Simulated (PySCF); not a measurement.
**Ionisation energy of Db⁷⁹⁺ by level of theory**

Db⁷⁹⁺ [Ar] 3d8 [3d3/2^4 3d5/2^4, M_J = 4] → Db⁸⁰⁺ [Ar] 3d7 [3d3/2^4 3d5/2^3, M_J = 9/2], as a difference of total energies. Calculation: PySCF 2.14, in an uncontracted even-tempered set (15 s from 32 bohr⁻², ratio 2.8; 13 p from 42 bohr⁻², ratio 2.8; 8 d from 42 bohr⁻², ratio 2.8; 3 f from 140 bohr⁻², ratio 3); the two-component X2C-1e Hamiltonian. Correlated levels: [Ne] frozen; the 60 highest virtual spinors dropped. "Screened" scales the spin-orbit matrix elements by Boettger's factors to mimic the two-electron term; Breit and QED terms are absent.

| method | ionisation energy (eV) |
| --- | --- |
| GHF (spin-free) | 10967.8 |
| GMP2 (spin-free) | 10969.0 |
| GHF (screened spin-orbit) | 10824.0 |
| GMP2 (screened spin-orbit) | 10825.2 |

Breit and QED terms and the two-electron picture change are absent.

The spin-free rows relax to the high-spin LS determinant and lack the spin-orbit shift.

The labels give the starting determinants; with spin-orbit coupling the two ends relaxed to ⟨J²⟩ = 20.00, ⟨L²⟩ = 13.73, ⟨S²⟩ = 1.97 and ⟨J²⟩ = 24.75, ⟨L²⟩ = 17.00, ⟨S²⟩ = 2.60.

For comparison: 10820 ± 140 eV (theoretical estimate listed by NIST; NIST Atomic Spectra Database, ionization energies).
